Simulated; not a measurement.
Kinetic energies: the exact non-interacting value of the Kohn-Sham orbitals and orbital-free approximations, as 100 (|E| - |E exact|)/|E exact|, negative where the magnitude is too small. Species: Og [Rn] 5f14 6d10 7s2 7p6; Cd [Kr] 4d10 5s2; Tl2+ [Xe] 4f14 5d10 6s1; Rf3+ [Rn] 5f14 7s1. Calculated with a radial shooting solver on a logarithmic mesh with Libxc functionals: non-relativistic Kohn-Sham, r2SCAN, spin-polarised, spherical densities, point nucleus; meta-GGA in the generalised Kohn-Sham scheme. Every spin shell is full or empty, so the densities are truly spherical. Functionals are evaluated on that one density, not self-consistently.

exact (hartree): Og 46323.2; Cd 5465.32; Tl2+ 18960.9; Rf3+ 34334.5
Thomas-Fermi: Og -4.07; Cd -5.34; Tl2+ -4.59; Rf3+ -4.22
von Weizsacker: Og -68.93; Cd -57.87; Tl2+ -64.73; Rf3+ -67.59
TF + vW: Og +26.99; Cd +36.79; Tl2+ +30.68; Rf3+ +28.19
TF + vW/9: Og -0.62; Cd -0.66; Tl2+ -0.67; Rf3+ -0.62
TF + vW/5: Og +2.14; Cd +3.09; Tl2+ +2.46; Rf3+ +2.26
APBEK: Og +0.04; Cd +0.15; Tl2+ +0.05; Rf3+ +0.06
Perdew 92: Og -0.62; Cd -0.65; Tl2+ -0.66; Rf3+ -0.62
Pearson: Og -0.74; Cd -0.91; Tl2+ -0.83; Rf3+ -0.75
LKT: Og +13.76; Cd +19.52; Tl2+ +15.86; Rf3+ +14.44
PG1: Og +10.69; Cd +15.35; Tl2+ +12.36; Rf3+ +11.23
DePristo-Kress: Og -0.21; Cd -0.07; Tl2+ -0.19; Rf3+ -0.19

Cost: 4 timed runs behind this needed 0.33 to 0.51 s of wall time each, on one thread (processor not recorded).
